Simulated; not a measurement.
Results of a calculation; reference values are marked as such.
Correlation energies from several functionals, in hartree. Species: Ga3+ [Ar] 3d10; Cd+ [Kr] 4d10 5s1; As [Ar] 3d10 4s2 4p3. Level of theory: non-relativistic Kohn-Sham, exchange-only B88, spin-polarised, spherical densities, point nucleus (a radial shooting solver on a logarithmic mesh with Libxc functionals). Every spin shell is full or empty, so the densities are truly spherical. Functionals are evaluated on that one density, not self-consistently.

functional,Ga3+,Cd+,As
PW92,-2.6239,-4.5053,-2.9252
VWN5,-2.6365,-4.5253,-2.9393
PZ,-2.6197,-4.5027,-2.9197
Wigner,-1.5077,-2.5016,-1.6697
Chachiyo,-2.5856,-4.4451,-2.8803
PBE,-1.3848,-2.5073,-1.5559
LYP,-1.3896,-2.3915,-1.5557
P86,-1.5673,-2.8383,-1.7706
AM05,-2.4214,-4.1954,-2.7002
OP (B88),-1.3560,-2.3238,-1.4950
TPSS,-1.3877,-2.5080,-1.5584
revTPSS,-1.4068,-2.5377,-1.5836
SCAN,-1.3836,-2.5041,-1.5681
r2SCAN,-1.3914,-2.5180,-1.5793
B95,-1.6698,-3.0480,-1.8571

Cost: 3 timed runs behind this took 0.23 to 0.31 s of wall time each, on one thread (processor not recorded).
